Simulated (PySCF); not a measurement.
Finite-field polarisability of Ir⁺ (iridium, charge +1)

[Xe] 4f14 5d7 6s1, high-spin 5F determinant. Calculation: PySCF 2.14, in aug-cc-pwCVDZ-PP with ECP60MDF; a scalar-relativistic core potential. Frozen: 5s2 5p6. Energy changes in a uniform field (μhartree):

| axis | F (au) | HF | MP2 | CCSD | CCSD(T) |
| --- | --- | --- | --- | --- | --- |
| x | 0.0026 | -101.775 | -84.607 | -90.068 | -89.843 |
| x | 0.0052 | -407.089 | -338.519 | -360.298 | -359.400 |
| y | 0.0026 | -101.775 | -84.607 | -90.068 | -89.843 |
| y | 0.0052 | -407.089 | -338.519 | -360.298 | -359.400 |
| z | 0.0026 | -101.775 | -84.607 | -90.068 | -89.843 |
| z | 0.0052 | -407.082 | -338.516 | -360.296 | -359.398 |

Q: Derive α along x at CCSD(T) from the two fields.

A: With ΔE = −αF²/2 − γF⁴/24, α = −(16 ΔE(F) − ΔE(2F))/(6F²) = 26.58 bohr³.

Q: And the mean polarisability at each level?

A: HF 30.11, MP2 25.03, CCSD 26.65, CCSD(T) 26.58 bohr³.

Spin-orbit coupling, absent here, splits the open shell strongly.

A double-zeta set is small for polarisabilities.
